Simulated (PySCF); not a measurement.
NICS in rings of unrelated molecules.

Definitions: NICS(0) = −σiso at the ring centroid; NICS(1) = −σiso and NICS(1)zz = −σzz at ±1 Å along the ring normal z. Level: GIAO PBE0/pcSseg-1 (PySCF, non-relativistic, gas phase) on the GFN2-xTB geometries, one conformer each. Atom numbers follow the mapped SMILES.

Task: Order these rings by mean NICS(1)zz, lowest (most negative) first (ppm).
A. ring N4–N5–C6–C7–N10 in `[CH:1]#[C:2][CH2:3][n:4]1[n:5][cH:6][c:7]([O:8][CH3:9])[n:10]1`
B. ring C7–C8–C9–C10 in `[N:1]#[C:2][C@@H:3]1[CH2:4][CH2:5][CH2:6][C@@H:7]2[CH2:8][CH2:9][C@H:10]12`
C. ring C4–C5–C6–Si7–C9 in `[F:1][CH:2]([F:3])[C:4]1=[CH:5][CH2:6][Si@H:7]([F:8])[CH2:9]1`
D. ring C5–C6–C8 in `[CH3:1][O:2][CH2:3][S:4][C:5]1=[C:6]([F:7])[CH2:8]1`
E. ring C4–N5–C6–C7–N9–N10 in `[CH3:1][C:2](=[O:3])[c:4]1[n:5][cH:6][c:7]([CH3:8])[n:9][n:10]1`
F. ring C2–O3–C4–C5–O6 in `[O:1]=[c:2]1[o:3][cH:4][cH:5][o:6]1`
G. ring C2–C3–C4–C5–O9 in `[CH3:1][c:2]1[cH:3][cH:4][c:5]([C:6](=[O:7])[F:8])[o:9]1`

Result: A (-29.4), E (-26.4), G (-24.1), F (-11.4), D (-9.0), C (-1.0), B (2.4).

| SMILES | ring | NICS(0) | NICS(1) | NICS(1)zz | HOMA | rms pucker (Å) | ring atoms with four or more neighbours |
| --- | --- | --- | --- | --- | --- | --- | --- |
| C#CCn1ncc(OC)n1 | 5-membered ring with 3 N; formal bonds all aromatic | -13.2 | -12.2 | -29.4 | 0.97 | 0.00 | 0 |
| CC(=O)c1ncc(C)nn1 | 6-membered ring with 3 N; formal bonds all aromatic | -4.1 | -11.2 | -26.4 | 0.97 | 0.01 | 0 |
| Cc1ccc(C(=O)F)o1 | 5-membered ring with O; formal bonds all aromatic | -11.1 | -10.1 | -24.1 | 0.56 | 0.00 | 0 |
| O=c1occo1 | 5-membered ring with 2 O; bonds drawn aromatic by RDKit's count | -8.3 | -5.0 | -11.4 | -0.30 | 0.00 | 0 |
| COCSC1=C(F)C1 | 3-membered carbocycle; formal bonds 1 double, 2 single | -31.5 | -4.8 | -9.0 | – | 0.00 | 1 |
| FC(F)C1=CC[Si@H](F)C1 | 5-membered ring with Si; formal bonds 1 double, 4 single | -1.4 | -2.7 | -1.0 | – | 0.01 | 3 |
| N#C[C@@H]1CCC[C@@H]2CC[C@@H]21 | 4-membered carbocycle; formal bonds all single | -2.4 | -1.6 | 2.4 | – | 0.12 | 4 |

NICS(0) gives another order. The isotropic NICS(1) gives the same order. Over the 4 rings with a HOMA value its correlation coefficient with NICS(1)zz is -0.98. HOMA uses Krygowski's 1993 parameters; it is left out where a ring has a four-coordinate atom, a triple bond, no multiple bond or a kind of bond without parameters. NICS(1) and NICS(1)zz are means over the two faces.

Timing: 7 timed runs behind this (PBE0/pcSseg-1 NMR shielding; inputs of 8 to 23 atoms) took 7.1 s to 2.2 min of wall time each (median 68 s), on one thread of various Arm Neoverse and Intel Xeon processors (where recorded). Some hosts were shared, so the times are rough.
